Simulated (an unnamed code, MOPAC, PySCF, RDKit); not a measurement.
Pair of molecules: H2O (SMILES O) (first 3 atoms) with C3H6O (SMILES CC(C)=O); geometry from B3LYP-D3(BJ)/def2-TZVP.
(charge 0, multiplicity 1):
```tsv
atom	x (Å)	y (Å)	z (Å)
O	-0.7171	0.5854	0.4508
H	-0.6253	-0.0665	1.1680
H	-0.5881	0.0952	-0.3662
C	0.3189	1.2705	3.5420
C	0.1580	-0.2188	3.7104
C	0.5155	-0.7958	5.0572
O	-0.2458	-0.9318	2.8131
H	1.2638	1.6076	3.9726
H	0.2512	1.5538	2.4942
H	-0.4791	1.7714	4.0985
H	0.2118	-1.8382	5.1153
H	1.5970	-0.7241	5.2029
H	0.0495	-0.2195	5.8594
```

Counterpoise-corrected where a basis set is named; no monomer relaxation. Rows marked so take none. RDKit's UFF carries no charges.

Cores are frozen in the correlated methods. Rows in 6-311+G** carry no dispersion term and start afresh at each structure. The state that PM3 reach isn't checked.

Run with the unnamed code (Gaussian basis) for Hartree–Fock, density functionals and correlated methods; MOPAC for PM3 (differences of heats of formation); PySCF for 6-311+G** rows, the dispersion terms; RDKit for the force fields. Values without a source in brackets are computed.

```
level                              interaction energy (kJ/mol)
---------------------------------  ---------------------------
UFF                                                      101.7
PM3                                                      -12.5
BLYP-D4/def2-TZVPPD                                      -27.8
revPBE-D3(BJ)/def2-TZVPPD                                -25.1
B97M-V/def2-TZVPPD                                       -29.0
B3LYP/6-311+G** (no counterpoise)                        -26.7
B3LYP/def2-TZVPPD                                            ?
CAM-B3LYP-D3(BJ)/def2-TZVPPD                                 ?
B2PLYP/def2-TZVPPD                                       -25.3
```

### Question
Fill in the missing entries.

### Answer

- B3LYP/def2-TZVPPD, interaction energy (kJ/mol): -23.8
- CAM-B3LYP-D3(BJ)/def2-TZVPPD, interaction energy (kJ/mol): -31.6

The unnamed code is a first-principles code.
